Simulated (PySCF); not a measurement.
PySCF 2.14 output of an unrestricted M06-L calculation on a single atom or ion in def2-TZVP with the def2 core potential (60 electrons) (6s5p3d2f, 50 functions), with a scalar-relativistic core potential:

```
SCF conv_tol = 1e-09
number electrons alpha = 13  beta = 12
    Y. Zhao and D. G. Truhlar.,  J. Chem. Phys. 125, 194101 (2006)
    Y. Zhao and D. G. Truhlar.,  J. Chem. Phys. 125, 194101 (2006)
    Y. Zhao and D. G. Truhlar.,  Theor. Chem. Acc. 120, 215 (2008)
cycle= 1 E= -262.59054232661  delta_E= -0.00745  |g|= 0.027  |ddm|= 0.546
cycle= 2 E= -262.590682278277  delta_E= -0.00014  |g|= 0.018  |ddm|= 0.061
cycle= 3 E= -262.59077540918  delta_E= -9.31e-05  |g|= 0.00234  |ddm|= 0.0324
cycle= 4 E= -262.590777858058  delta_E= -2.45e-06  |g|= 0.000342  |ddm|= 0.00499
cycle= 5 E= -262.590777924457  delta_E= -6.64e-08  |g|= 2.26e-05  |ddm|= 0.00124
cycle= 6 E= -262.590777924829  delta_E= -3.72e-10  |g|= 5.47e-06  |ddm|= 7.56e-05
converged SCF energy = -262.590777924829  <S^2> = 0.75189155  2S+1 = 2.0018907
```

The run itself started from symmetry-adapted Hartree-Fock orbitals and held the occupation by maximum overlap, on a logarithmic radial grid, so the iterations belong to that start.

Q: Which element, charge and spin multiplicity is this?

A: At (astatine, neutral), multiplicity 2; the state was [Xe] 4f14 5d10 6s2 6p5, 2P determinant.

Energies and moments cover only the electrons outside the core potential. Spin-orbit coupling, absent here, splits the open shell strongly.

The PySCF run behind this took 2.1 s (wall time) on one thread of Arm Neoverse V1. The host was shared with other jobs, which can slow a run. Work shared with other runs, such as the integrals, isn't counted.
